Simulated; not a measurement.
Species: Mt I. Configuration: [Rn] 5f14 6d7 7s2 (a chosen configuration; the ground configuration is not known). Calculated with a radial shooting solver on a logarithmic mesh with Libxc functionals: Dirac Kohn-Sham, PBE, spin-unpolarised, spherical densities, finite nucleus; open shells fill j = l - 1/2 first; Fermi nuclear charge, rms radius 6.02 fm.

Normalised radial functions P(r) = r R(r) (large component), r in bohr:

```
   r/bohr * 6p1/2, o 6d5/2, + 7p1/2 (the largest magnitude, 1.16, reaches the edge; | marks zero, & curves that meet)
 0.001981                             &*
 0.002343                             & *
  0.00275                             & *
 0.003227                             o+*
 0.003817                             o+*
  0.00448                             o+ *
 0.005257                             o+ *
 0.006169                             o+  *
 0.007298                             o+  *
 0.008564                             o+  *
  0.01005                             o+   *
  0.01179                             o+   *
  0.01395                             o+    *
  0.01637                             o+    *
  0.01921                             |&    *
  0.02255                             |&   *
  0.02667                             |&  *
   0.0313                             |+&
  0.03673                             & o
  0.04345                           *+|  o
  0.05099                        *   +|   o
  0.05983                      *    + |   o
  0.07021                     *     + |   o
  0.08306                      *    + |   o
  0.09747                        *   +|  o
   0.1144                             &o
   0.1342                            o|+   *
   0.1588                          o  | +      *
   0.1863                        o    |  +       *
   0.2187                       o     | +     *
   0.2587                         o   +*
   0.3035                      *    +o|
   0.3562               *          +  |  o
    0.418              *          +   |     o
   0.4945                    *      + |       o
   0.5803                             |&      o
    0.681                             |   &        *
   0.7991                            o|     +               *
   0.9453                     o       |     +                    *
    1.109                o            |   +                     *
    1.302             o               +                    *
    1.528           o             +   |              *
    1.807            o        +       |        *
    2.121             o    +          |    *
    2.489                &            | *
    2.944                +  o         |*
    3.455                +     o      *
    4.054                  +     o    *
    4.758                    +     o  *
    5.628                      +    o *
    6.605                        +   o*
    7.751                          +  &
    9.096                           + &
    10.76                            +&
    12.63                             &
```

6p1/2: eigenvalue -76.688 eV, 4 radial nodes at r = 0.0379, 0.115, 0.264, 0.573 bohr, <r> = 1.08 bohr, 90 % of the charge inside 1.54 bohr. 6d5/2: eigenvalue -4.873 eV, 3 radial nodes at r = 0.126, 0.321, 0.768 bohr, <r> = 2.09 bohr, 90 % of the charge inside 3.27 bohr. 7p1/2 (empty): eigenvalue -2.444 eV, 5 radial nodes at r = 0.0378, 0.115, 0.263, 0.558, 1.30 bohr, <r> = 3.68 bohr, 90 % of the charge inside 5.70 bohr.

Time and hardware: the run behind this took 0.35 s (wall time) on one thread (processor not recorded).
